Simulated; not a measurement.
The numbers below are computed, except where a source is named.
Initial-state core-level shifts of neutral nobelium when its valence configuration changes from [Rn] 5f14 7s2. Code: a radial shooting solver on a logarithmic mesh with Libxc functionals. Model: scalar-relativistic Kohn-Sham, PBEsol, spin-unpolarised, spherical densities, finite nucleus; Fermi nuclear charge, rms radius 5.9 fm (estimated from 0.836 A^(1/3) + 0.57 fm). Shifts are changes of the shell-averaged eigenvalues in eV (positive: less bound); the change of the density at the nucleus, which sets a Mossbauer isomer shift, is in e/bohr^3, on a base of 1.634e+07.

valence                1s       2p       4p       5d  density at nucleus
5f13.5 6d0.5 7s2   -3.112   -3.224   -3.350   -3.187                +153
5f14 6d1 7s1       -0.443   -0.408   -0.408   -0.387                -293
5f12.5 6d1.5 7s2   -8.960   -9.321   -9.734   -9.110                +457
5f14 7s1.5 7p0.5   -1.076   -1.068   -1.063   -1.070                -126
5f14 6d2           -0.801   -0.729   -0.729   -0.688                -595
5f13 7s2 7p1       -8.681   -8.951   -9.198   -8.862                +400
5f14 7s1 7p1       -2.072   -2.055   -2.047   -2.061                -270
5f14 7p2           -3.902   -3.867   -3.851   -3.881                -606
5f12 6d2 7s2      -11.890  -12.387  -12.956  -12.041                +612

Cost: 10 timed runs behind this took 0.24 to 0.3 s of wall time each (median 0.25 s), on one thread (processor not recorded).
